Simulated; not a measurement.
**What each rung costs, and what it gives**

Saddle point of C3H10AlCl, singlet (C₂H₆AlCl ([CH3][Al]([CH3])[Cl]) + CH₄ → C₃H₉Al ([CH3][Al]([CH3])[CH3]) + HCl; bonds formed: Al1–C6, Cl2–H5; bonds broken: Al1–Cl2, H5–C6), PBE0-D4/def2-TZVP structure:

```tsv
atom	x (Å)	y (Å)	z (Å)
Al1	0.0062	-0.2096	-0.0646
Cl2	2.0898	0.6123	-1.3106
C3	0.7115	-1.4606	1.2567
C4	-1.2440	-0.6771	-1.4883
H5	1.2330	1.3293	-0.4944
C6	-0.0985	1.7214	0.5586
H7	1.1192	-2.3588	0.7841
H8	-0.0782	-1.7917	1.9407
H9	1.5039	-1.0170	1.8656
H10	-0.9545	-1.6028	-1.9933
H11	-2.2509	-0.8350	-1.0868
H12	-1.3171	0.1066	-2.2465
H13	-0.3991	2.4966	-0.1512
H14	-0.9812	1.5563	1.1970
H15	0.6601	2.1302	1.2328
```

Barriers are electronic and count from the start structure reached by relaxing down the imaginary mode.

Computed with an electronic-structure code (basis: as named in each row); correlated methods freeze the cores. B3LYP uses VWN-RPA correlation. Extrapolation: Hartree–Fock as exp(−7.88 √X), correlation as X^−2.97.

Times are rough, for one single point on 8 threads of a shared host (AMD EPYC 7B13).

The estimate by CCSD(T) at an estimated basis limit (MP2 extrapolated from triple and quadruple zeta, plus CCSD(T) − MP2 in triple zeta) is 47.29 kcal/mol.

```
      method       basis  time (s)  barrier (kcal/mol)  method less estimate
          HF      STO-3G   under 1               74.63                 27.35
      PBE-D4      STO-3G   under 1               49.56                  2.28
       SPW92    def2-SVP   under 1               34.30                -12.99
    B3LYP-D4       6-31G   under 1               51.40                  4.11
      PBE-D4    def2-SVP   under 1               39.61                 -7.68
     PBE0-D4    def2-SVP   under 1               43.11                 -4.17
       SPW92  def2-TZVPP         1               34.80                -12.49
      PBE-D4  def2-TZVPP         2               40.28                 -7.01
     BLYP-D4  def2-TZVPP         2               44.02                 -3.26
    B3LYP-D4  def2-TZVPP         2               46.28                 -1.00
    BHLYP-D4  def2-TZVPP         2               50.23                  2.95
     PBE0-D4  def2-TZVPP         2               43.39                 -3.90
     wB97M-V    def2-SVP         2               45.25                 -2.03
CAM-B3LYP-D4  def2-TZVPP         2               47.08                 -0.21
   r2SCAN-D4  def2-TZVPP         3               43.39                 -3.90
  r2SCAN0-D4  def2-TZVPP         3               45.44                 -1.85
  RPA on PBE  def2-TZVPP         4               46.09                 -1.20
      B2PLYP  def2-TZVPP         4               47.43                  0.14
     CCSD(T)    def2-SVP         4               48.99                  1.70
    PBE-QIDH  def2-TZVPP         4               45.94                 -1.35
     wB97X-V  def2-TZVPP         4               47.04                 -0.24
      B97M-V  def2-TZVPP         5               47.38                  0.09
     wB97M-V  def2-TZVPP         5               46.37                 -0.92
         MP2  def2-QZVPP        19               46.56                 -0.72
     CCSD(T)  def2-TZVPP       140               46.83                 -0.46
```

All methods are single points on the PBE0-D4 structures.

The T1 diagnostic stays at or below 0.010.

Labels in which every atom is bracketed show which atoms are joined, not bond orders.
